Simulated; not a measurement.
PBE against PBE0 for Al(Me)2(OSi(OH)3), multiplicity 1. Each level is taken at its own relaxed geometries (where no basis is named, def2-SVP; DFT functionals carry a dispersion term only where D3 is named).

The structure compared is the lowest at PBE0 among those that both levels reach and that pass the checks made (modes over 15 cm⁻¹, clear bonding, no singlet with degenerate open orbitals and, where defined, T1 under 0.022 for singlets or 0.03 for open shells and <S²> within 0.1 of the pure value). Its geometry at PBE0:

```xyz
17

Al    -0.9312     0.5537     0.4885
C     -2.7551     1.1081     0.0776
H     -2.7771     2.1672    -0.2346
H     -3.4138     1.0326     0.9589
H     -3.2012     0.5163    -0.7367
C      0.0788     1.0441     2.0815
H      0.0522     0.2270     2.8237
H     -0.3003     1.9499     2.5804
H      1.1381     1.2005     1.8202
O     -0.1633    -0.4718    -0.6684
Si     1.2998    -1.0711    -1.0649
O      2.3907     0.1196    -0.7075
O      1.2975    -1.5231    -2.6571
O      1.7572    -2.4164    -0.2242
H      3.3085    -0.1645    -0.6726
H      0.6951    -1.0250    -3.2165
H      1.5240    -3.2470    -0.6485
```
Charge 0, spin multiplicity 1.

```csv
quantity,PBE,PBE0,PBE − PBE0
mean C–Al bond (Å),1.961,1.950,+0.012
mean C–H bond (Å),1.111,1.103,+0.008
mean O–Al bond (Å),1.739,1.726,+0.013
mean O–H bond (Å),0.973,0.961,+0.012
mean O–Si bond (Å),1.665,1.647,+0.018
highest mode (cm⁻¹),3769,3943,-174
harmonic zero-point energy (kcal/mol),72.82,75.25,-2.43
```

The ab initio and DFT runs are restricted. PBE started from a stationary point reached with GFN2-xTB; PBE0 started from a stationary point reached with GFN2-xTB. The two levels end with the same bonds but as different rotamers, with the Si(OH)3 group turned differently about the Si–O(Al) bond. Only some starts were tried; other isomers or loose complexes may lie lower. Modes are matched by rank, not by symmetry. 

PBE0 is itself an approximate functional, so these are differences between two approximations. Differences are taken before rounding.
Bonds are judged by distance (1.2 times the sum of covalent radii, 1.32 for bridging hydrogen, 1.5 where pieces are held stiffly; atoms across a flat four-ring of two O, N, S or halogen bridges, and doubly bridged s-block atoms, are not joined).
